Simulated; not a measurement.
Values are calculated unless marked as measured or tabulated.
Correlation energies from several functionals, in hartree. Species: Pa12+ [Xe] 4f14 5d10 6s1; Kr [Kr]; Ca2+ [Ar]; Og [Rn] 5f14 6d10 7s2 7p6. Level of theory: non-relativistic Kohn-Sham, exchange-only B88, spin-polarised, spherical densities, point nucleus (a radial shooting solver on a logarithmic mesh with Libxc functionals). Every spin shell is full or empty, so the densities are truly spherical. Functionals are evaluated on that one density, not self-consistently.

[
 {"functional": "PW92", "Pa12+": "-8.8728", "Kr": "-3.2670", "Ca2+": "-1.5123", "Og": "-12.883"},
 {"functional": "VWN5", "Pa12+": "-8.9078", "Kr": "-3.2816", "Ca2+": "-1.5193", "Og": "-12.931"},
 {"functional": "PZ", "Pa12+": "-8.8848", "Kr": "-3.2652", "Ca2+": "-1.5095", "Og": "-12.905"},
 {"functional": "Wigner", "Pa12+": "-4.3230", "Kr": "-1.9078", "Ca2+": "-0.94668", "Og": "-6.4039"},
 {"functional": "Chachiyo", "Pa12+": "-8.7892", "Kr": "-3.2194", "Ca2+": "-1.4864", "Og": "-12.759"},
 {"functional": "PBE", "Pa12+": "-5.1669", "Kr": "-1.7615", "Ca2+": "-0.73949", "Og": "-7.8549"},
 {"functional": "PBEsol", "Pa12+": "-5.7743", "Kr": "-2.0118", "Ca2+": "-0.85772", "Og": "-8.7200"},
 {"functional": "LYP", "Pa12+": "-4.4841", "Kr": "-1.7487", "Ca2+": "-0.78859", "Og": "-6.5793"},
 {"functional": "P86", "Pa12+": "-5.8173", "Kr": "-2.0040", "Ca2+": "-0.84189", "Og": "-8.7816"},
 {"functional": "AM05", "Pa12+": "-8.3878", "Kr": "-3.0188", "Ca2+": "-1.3766", "Og": "-12.233"},
 {"functional": "OP (B88)", "Pa12+": "-4.4295", "Kr": "-1.6878", "Ca2+": "-0.76764", "Og": "-6.4958"},
 {"functional": "TPSS", "Pa12+": "-5.1638", "Kr": "-1.7651", "Ca2+": "-0.74392", "Og": "-7.8492"},
 {"functional": "revTPSS", "Pa12+": "-5.1963", "Kr": "-1.7924", "Ca2+": "-0.75973", "Og": "-7.9039"},
 {"functional": "B95", "Pa12+": "-6.5665", "Kr": "-2.1098", "Ca2+": "-0.87857", "Og": "-9.8515"},
 {"functional": "Tao-Mo", "Pa12+": "-5.0620", "Kr": "-1.6828", "Ca2+": "-0.68532", "Og": "-7.7185"}
]

Time and hardware: 4 timed runs behind this took 0.14 to 0.39 s of wall time each, on one thread (processor not recorded).
